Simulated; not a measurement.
The fermium ion Fm0.375+, configuration [Hg] 5f12 6p(up 3, down 2.625) 7s2 (fractional occupations, a model configuration).

All-electron calculation, scalar-relativistic Kohn-Sham, PBE, spin-polarised, spherical densities, point nucleus; open shells are filled with parallel spins first (spin-orbit coupling, left out, can overturn this in heavy ions). Program: a radial shooting solver on a logarithmic mesh with Libxc functionals.

Energy parts (hartree):
part                       energy
total                 -34733.3103
kinetic                42689.7279
electron-nucleus      -89625.4475
Hartree                12753.2374
exchange-correlation    -550.8281

Orbitals (lengths in bohr, moments of r in powers of bohr; r(max) is where P^2 peaks):
1s up: occ. 1; eigenvalue (hartree) -5255.080; r(max) 0.006887; <r^2> 0.0002038; <r> 0.01196
1s down: occ. 1; eigenvalue (hartree) -5255.079; r(max) 0.006887; <r^2> 0.0002038; <r> 0.01196
2s up: occ. 1; eigenvalue (hartree) -1015.484; r(max) 0.04214; <r^2> 0.003013; <r> 0.05020
2s down: occ. 1; eigenvalue (hartree) -1015.483; r(max) 0.04214; <r^2> 0.003013; <r> 0.05020
2p up: occ. 3; eigenvalue (hartree) -813.9096; r(max) 0.03708; <r^2> 0.002845; <r> 0.04811
2p down: occ. 3; eigenvalue (hartree) -813.9087; r(max) 0.03708; <r^2> 0.002845; <r> 0.04811
3s up: occ. 1; eigenvalue (hartree) -263.0746; r(max) 0.1201; <r^2> 0.01936; <r> 0.1299
3s down: occ. 1; eigenvalue (hartree) -263.0639; r(max) 0.1201; <r^2> 0.01936; <r> 0.1299
3p up: occ. 3; eigenvalue (hartree) -208.2548; r(max) 0.1253; <r^2> 0.02161; <r> 0.1364
3p down: occ. 3; eigenvalue (hartree) -208.2434; r(max) 0.1253; <r^2> 0.02161; <r> 0.1364
3d up: occ. 5; eigenvalue (hartree) -167.2074; r(max) 0.1029; <r^2> 0.01815; <r> 0.1247
3d down: occ. 5; eigenvalue (hartree) -167.1983; r(max) 0.1029; <r^2> 0.01815; <r> 0.1247
4s up: occ. 1; eigenvalue (hartree) -70.22889; r(max) 0.2665; <r^2> 0.08781; <r> 0.2790
4s down: occ. 1; eigenvalue (hartree) -70.22174; r(max) 0.2665; <r^2> 0.08781; <r> 0.2790
4p up: occ. 3; eigenvalue (hartree) -52.41502; r(max) 0.2895; <r^2> 0.1054; <r> 0.3047
4p down: occ. 3; eigenvalue (hartree) -52.40906; r(max) 0.2895; <r^2> 0.1054; <r> 0.3047
4d up: occ. 5; eigenvalue (hartree) -36.77581; r(max) 0.2919; <r^2> 0.1139; <r> 0.3149
4d down: occ. 5; eigenvalue (hartree) -36.76912; r(max) 0.2919; <r^2> 0.1139; <r> 0.3149
4f up: occ. 7; eigenvalue (hartree) -20.96047; r(max) 0.2496; <r^2> 0.1078; <r> 0.3047
4f down: occ. 7; eigenvalue (hartree) -20.95004; r(max) 0.2497; <r^2> 0.1078; <r> 0.3047
5s up: occ. 1; eigenvalue (hartree) -16.22773; r(max) 0.5424; <r^2> 0.3583; <r> 0.5662
5s down: occ. 1; eigenvalue (hartree) -16.19601; r(max) 0.5422; <r^2> 0.3579; <r> 0.5659
5p up: occ. 3; eigenvalue (hartree) -10.53094; r(max) 0.6085; <r^2> 0.4649; <r> 0.6436
5p down: occ. 3; eigenvalue (hartree) -10.49096; r(max) 0.6082; <r^2> 0.4642; <r> 0.6431
5d up: occ. 5; eigenvalue (hartree) -5.18417; r(max) 0.6784; <r^2> 0.6281; <r> 0.7437
5d down: occ. 5; eigenvalue (hartree) -5.13778; r(max) 0.6778; <r^2> 0.6272; <r> 0.7431
5f up: occ. 7; eigenvalue (hartree) -0.34984; r(max) 0.8250; <r^2> 1.519; <r> 1.106
5f down: occ. 5; eigenvalue (hartree) -0.30258; r(max) 0.8243; <r^2> 1.565; <r> 1.118
6s up: occ. 1; eigenvalue (hartree) -2.37619; r(max) 1.137; <r^2> 1.739; <r> 1.247
6s down: occ. 1; eigenvalue (hartree) -2.32917; r(max) 1.138; <r^2> 1.749; <r> 1.250
6p up: occ. 3; eigenvalue (hartree) -1.07116; r(max) 1.391; <r^2> 2.871; <r> 1.594
6p down: occ. 2.625; eigenvalue (hartree) -1.03503; r(max) 1.396; <r^2> 2.915; <r> 1.605
7s up: occ. 1; eigenvalue (hartree) -0.24137; r(max) 3.049; <r^2> 14.50; <r> 3.580
7s down: occ. 1; eigenvalue (hartree) -0.23609; r(max) 3.087; <r^2> 14.86; <r> 3.624

The highest occupied level is 7s down at -6.424 eV. Spin moment in Bohr magnetons: 2.375.

Run time: the calculation behind this took 0.51 s (wall time) on one thread (processor not recorded).
